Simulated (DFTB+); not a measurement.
DFTB+ input (SCC-DFTB): The folder sk holds the Slater-Koster set scc that CP2K ships.

```
Geometry = xyzFormat {
3

S     -0.99245769     0.02474353     0.46498964
S      0.89364365     0.03051785    -0.48028129
H      1.58102472    -0.88418214     0.24466650
}
Hamiltonian = DFTB {
  SCC = Yes
  SCCTolerance = 1e-8
  MaxSCCIterations = 300
  Charge = -1
  SlaterKosterFiles = Type2FileNames {
    Prefix = "sk/"
    Separator = ""
    Suffix = ".spl"
    LowerCaseTypeName = Yes
  }
  MaxAngularMomentum {
    H = "s"
    S = "d"
  }
  Filling = Fermi { Temperature [K] = 0 }
}
ParserOptions { ParserVersion = 14 }
```

Output:

```
|===============================================================================
|
|  DFTB+ development version
|
|  Copyright (C) 2006 - 2025  DFTB+ developers group
|
|===============================================================================
|
|  When publishing results obtained with DFTB+, please cite the following
|  reference:
|
|    Recent Developments in DFTB+, a Software Package for Efficient Atomistic
|    Quantum Mechanical Simulations, J. Phys. Chem. A 129, 5373−5390 (2025).
|    [https://doi.org/10.1021/acs.jpca.5c01146]
|
|  You should also cite additional publications crediting the parametrization
|  data you use. Please consult the documentation of the SK-files for the
|  references.
|
|===============================================================================

Reading input file 'dftb_in.hsd'
Parser version: 14

--------------------------------------------------------------------------------
Reading SK-files:
./sk/ss.spl
./sk/sh.spl
./sk/hh.spl
Done.

Processed input in HSD format written to 'dftb_pin.hsd'

Starting initialization...
--------------------------------------------------------------------------------
WARNING!
-> Dipole printed for a charged system : origin dependent quantity
Mode:                        Static calculation
Self consistent charges:     Yes
SCC-tolerance:                 0.100000E-07
Max. scc iterations:                    300
Shell resolved Hubbard:      No
Spin polarisation:           No
Nr. of up electrons:             7.000000
Nr. of down electrons:           7.000000
Periodic boundaries:         No
Electronic solver:           Relatively robust
Mixer:                       Broyden mixer
Mixing parameter:                  0.200000
Nr. of chrg. vec. in memory:            300
Max. SCC-cycles:                        300
Electronic temperature:              0.100000E-07 H      0.272114E-06 eV
Initial charges:             Set automatically (system chrg:  -0.100E+01)
Included shells:             S:  s, p, d
                             H:  s
Extra options:
                             Mulliken analysis

--------------------------------------------------------------------------------

***  Geometry step: 0

 iSCC Total electronic   Diff electronic      SCC error
    1   -0.52696216E+01    0.00000000E+00    0.50798899E+00
    2   -0.52905898E+01   -0.52696216E+01    0.21383133E+00
    3   -0.52952362E+01   -0.20968260E-01    0.62922365E-01
    4   -0.52954005E+01   -0.46463316E-02    0.10082246E-01
    5   -0.52954109E+01   -0.16432142E-03    0.24561053E-03
    6   -0.52954109E+01   -0.10416501E-04    0.17314229E-06
>> Charges saved for restart in charges.bin
    7   -0.52954109E+01   -0.61943757E-08    0.34115821E-10

Total Energy:                       -5.2525671373 H         -142.9296 eV
Extrapolated to 0K:                 -5.2525671373 H         -142.9296 eV
Total Mermin free energy:           -5.2525671373 H         -142.9296 eV
Force related energy:               -5.2525671373 H         -142.9296 eV

 Fermi distribution function

Calculation with static geometry

********************************************************************************
 iSCC Total electronic   Diff electronic      SCC error
    7   -0.52954109E+01   -0.61943757E-08    0.34115821E-10
********************************************************************************

 Total charge:    -1.00000000

 Atomic gross charges (e)
 Atom           Charge
    1      -0.63838671
    2      -0.40234493
    3       0.04073163

Nr. of electrons (up):     14.00000000
Atom populations (up)
 Atom       Population
    1       6.63838671
    2       6.40234493
    3       0.95926837

l-shell populations (up)
 Atom Sh.   l       Population
    1   1   0       1.90767205
    1   2   1       4.62782789
    1   3   2       0.10288677
    2   1   0       1.81223538
    2   2   1       4.31036788
    2   3   2       0.27974167
    3   1   0       0.95926837

Orbital populations (up)
 Atom Sh.   l   m       Population  Label
    1   1   0   0       1.90767205  s
    1   2   1  -1       1.85434835  p_y
    1   2   1   0       1.66980552  p_z
    1   2   1   1       1.10367402  p_x
    1   3   2  -2       0.03823320  d_xy
    1   3   2  -1       0.00850432  d_yz
    1   3   2   0       0.01893532  d_z2
    1   3   2   1       0.03002618  d_xz
    1   3   2   2       0.00718776  d_x2-y2
    2   1   0   0       1.81223538  s
    2   2   1  -1       1.58016735  p_y
    2   2   1   0       1.56159104  p_z
    2   2   1   1       1.16860948  p_x
    2   3   2  -2       0.11959766  d_xy
    2   3   2  -1       0.01041301  d_yz
    2   3   2   0       0.06576689  d_z2
    2   3   2   1       0.05719270  d_xz
    2   3   2   2       0.02677140  d_x2-y2
    3   1   0   0       0.95926837  s

Fermi level:                         0.1360738156 H            3.7028 eV
Band energy:                        -1.1971959206 H          -32.5774 eV
TS:                                  0.0000000000 H            0.0000 eV
Band free energy (E-TS):            -1.1971959206 H          -32.5774 eV
Extrapolated E(0K):                 -1.1971959206 H          -32.5774 eV
Input / Output electrons (q):     14.0000000000     14.0000000000

Energy H0:                          -5.4542401288 H         -148.4174 eV
Energy SCC:                          0.1588292069 H            4.3220 eV
Total Electronic energy:            -5.2954109220 H         -144.0955 eV
Repulsive energy:                    0.0428437847 H            1.1658 eV
Total energy:                       -5.2525671373 H         -142.9296 eV
Extrapolated to 0:                  -5.2525671373 H         -142.9296 eV
Total Mermin free energy:           -5.2525671373 H         -142.9296 eV
Force related energy:               -5.2525671373 H         -142.9296 eV

Non-constrained calculation

SCC converged

Warning: dipole moment is not defined absolutely!
Dipole moment:    0.63951451   -0.12111032   -0.17695167 au
Dipole moment:    1.62548387   -0.30783175   -0.44976632 Debye
```

The dipole moment of an ion depends on the origin.
